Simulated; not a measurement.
cis-[Cr(CN)2(en)2]+ (C6H16CrN6⁺), relaxed as a quartet with UKS r2SCAN-D4/def2-SVP, starting from the GFN2-xTB geometry. Force threshold 0.03 eV/Å.

Start:

```xyz
29

Cr    0.683    0.072   -0.180
C     2.293   -0.789    0.524
N     3.128   -1.333    1.092
C     1.538    1.195   -1.535
N     1.864    1.860   -2.412
N    -0.410   -0.897    1.620
C     0.026   -0.131    2.801
C    -0.023    1.362    2.481
N     0.880    1.630    1.350
H    -1.429   -0.904    1.592
H    -0.120   -1.865    1.746
H    -0.593   -0.342    3.680
H     1.059   -0.415    3.025
H    -1.041    1.649    2.193
H     0.258    1.937    3.370
H     1.847    1.571    1.685
H     0.762    2.595    1.031
N     0.409   -1.494   -1.690
C    -0.963   -1.466   -2.222
C    -1.371   -0.011   -2.446
N    -1.315    0.714   -1.164
H     1.057   -1.262   -2.450
H     0.653   -2.446   -1.405
H    -1.045   -2.019   -3.164
H    -1.633   -1.933   -1.489
H    -0.658    0.459   -3.130
H    -2.368    0.030   -2.898
H    -2.169    0.521   -0.641
H    -1.319    1.713   -1.364
```

| step | energy (eV) | largest force component (eV/Å) | SCF passes |
| --- | --- | --- | --- |
| 1 | -43816.8643 | 3.013 | 28 |
| 2 | -43817.1925 | 0.476 | 29 |
| 3 | -43817.2195 | 0.251 | 27 |
| 4 | -43817.2234 | 0.066 | 27 |
| 5 | -43817.2242 | 0.023 | 26 |

Force components are those of the run's own axes.

End:

| atom | x (Å) | y (Å) | z (Å) |
| --- | --- | --- | --- |
| Cr1 | 0.603 | 0.064 | -0.159 |
| C2 | 2.267 | -0.792 | 0.537 |
| N3 | 3.149 | -1.347 | 1.073 |
| C4 | 1.510 | 1.193 | -1.534 |
| N5 | 1.890 | 1.880 | -2.403 |
| N6 | -0.383 | -0.901 | 1.513 |
| C7 | 0.016 | -0.150 | 2.736 |
| C8 | -0.042 | 1.336 | 2.438 |
| N9 | 0.794 | 1.605 | 1.245 |
| H10 | -1.405 | -0.960 | 1.462 |
| H11 | -0.049 | -1.866 | 1.592 |
| H12 | -0.622 | -0.404 | 3.598 |
| H13 | 1.048 | -0.449 | 2.977 |
| H14 | -1.075 | 1.647 | 2.208 |
| H15 | 0.286 | 1.922 | 3.312 |
| H16 | 1.792 | 1.580 | 1.487 |
| H17 | 0.632 | 2.541 | 0.862 |
| N18 | 0.382 | -1.480 | -1.556 |
| C19 | -0.964 | -1.443 | -2.173 |
| C20 | -1.351 | 0.008 | -2.384 |
| N21 | -1.241 | 0.728 | -1.084 |
| H22 | 1.108 | -1.273 | -2.252 |
| H23 | 0.614 | -2.409 | -1.191 |
| H24 | -0.996 | -1.997 | -3.125 |
| H25 | -1.669 | -1.938 | -1.484 |
| H26 | -0.650 | 0.491 | -3.082 |
| H27 | -2.364 | 0.088 | -2.810 |
| H28 | -2.096 | 0.588 | -0.538 |
| H29 | -1.185 | 1.735 | -1.266 |

By distances, no bond broke or formed. The bond that changes most is Cr1–N6, from 2.32 to 2.17 Å (atoms count from 1).

No frequencies were taken in this run, so the end may be a saddle point.

Run time 45 s (2 threads of AMD EPYC 7R13 on a shared host and a share (18 GiB) of an NVIDIA H100 80GB HBM3), peak host memory 0.99 GiB.
